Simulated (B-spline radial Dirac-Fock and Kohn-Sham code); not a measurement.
Binding energies of No in different valence configurations

These are calculated numbers from an atomic code on a B-spline grid; the model is multi-electron Dirac-Fock with separately optimised hole states, Breit and Lamb-shift corrections added in first order. No correlation.

Reference: the tabulated ground configuration [Rn] 5f14 7s2, with 2s 29234.9 eV, 2p1/2 28260.1 eV, 3p1/2 7242.5 eV, 3d3/2 5034.4 eV, 5d5/2 154.8 eV, 6p3/2 26.48 eV, Kα1 127349.7 eV, Kβ1 143488.2 eV, Lα1 17105.5 eV, Lβ2 20775.7 eV.

Q: One of these configurations gives the following shifts from the reference, in eV: average energy +2.36, 2s +1.76, 2p1/2 +1.78, 3p1/2 +1.77, 3d3/2 +1.77, 5d5/2 +1.77, 6p3/2 +1.67, Kα1 0.00, Kβ1 0.00, Lα1 0.00, Lβ2 0.00. Which?
A. [Rn] 5f13 7s2 7p1
B. [Rn] 5f14 6d1 7s1
C. [Rn] 5f14 6d2
D. [Rn] 5f14 7s1 7p1
E. [Rn] 5f12 6d2 7s2
F. [Rn] 5f13 6d1 7s2

A: D. The others give [Rn] 5f13 6d1 7s2: 2s +6.79; [Rn] 5f12 6d2 7s2: 2s +13.56; [Rn] 5f13 7s2 7p1: 2s +9.98; [Rn] 5f14 6d1 7s1: 2s -0.79; [Rn] 5f14 6d2: 2s -1.25.
